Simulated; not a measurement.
Two isomers of C2H9BSSi: A = `CB[SiH](C)S`, B = `CBC[SiH2]S`.

Gas-phase electronic energies from the program, PBE0-D4/def2-TZVP geometries. CBS: MP2 limit from def2 TZ/QZ plus the TZ coupled-cluster correction, frozen cores. Functionals use def2-TZVPP. B3LYP here is the variant with VWN-RPA as its local correlation; programs differ in this. One conformer a species, not always the lowest. Close contacts that the SMILES don't draw, and that count in the energies: S···B 2.12 Å in `CB[SiH](C)S`.

(1) Which isomer does CCSD(T)/CBS put lower? Give the gap. (Best estimate.)

(2) Give E(B) − E(A) in kcal/mol with CCSD(T)/def2-TZVPP, r2SCAN-D4, PBE-D4, BLYP-D4, HF/def2-TZVPP, PBE0-D4, B3LYP. (An estimate is asked.)

(3) Does the order hold for the free energy at 298.15 K (harmonic terms from PBE0-D4)? (Best estimate.)

Largest T1 diagnostic: 0.011.

Results:

(1) Computed: B, by 10.4 kcal/mol.

(2) Computed: CCSD(T)/def2-TZVPP -10.2, r2SCAN-D4 -8.0, PBE-D4 -4.2, BLYP-D4 -8.9, HF/def2-TZVPP -22.3, PBE0-D4 -6.9, B3LYP -11.2. None reverses the order clearly.

(3) The calculation gave: Yes: G(B) − G(A) = -13.2 kcal/mol, for one conformer each. Modes under 60 cm⁻¹, often nearly free rotors, make the harmonic entropy too high.

From PBE to PBE0 (25 % exact exchange), in def2-TZVPP and without D4, E(B) − E(A) moves by −2.7 kcal/mol. In def2-TZVPP, CCSD(T) changes the Hartree–Fock value by +12.1 kcal/mol (the triples alone add +2.0 kcal/mol) and MP2 changes it by +12.8 kcal/mol.

Wall-clock times of runs on species here (14 atoms): BLYP-D4/def2-TZVPP single point (2 runs), 3.3 to 3.5 s each; PBE0-D4/def2-TZVPP single point (2 runs), 4.9 to 5.5 s each; PBE0-D4/def2-TZVP relaxation (2 runs), 43 to 69 s each; CCSD(T)/def2-TZVPP single point (2 runs), 16 to 17 min each. They ran on 4 threads of Arm Neoverse V2. The hosts were shared, so the times are rough. The program was a development build.
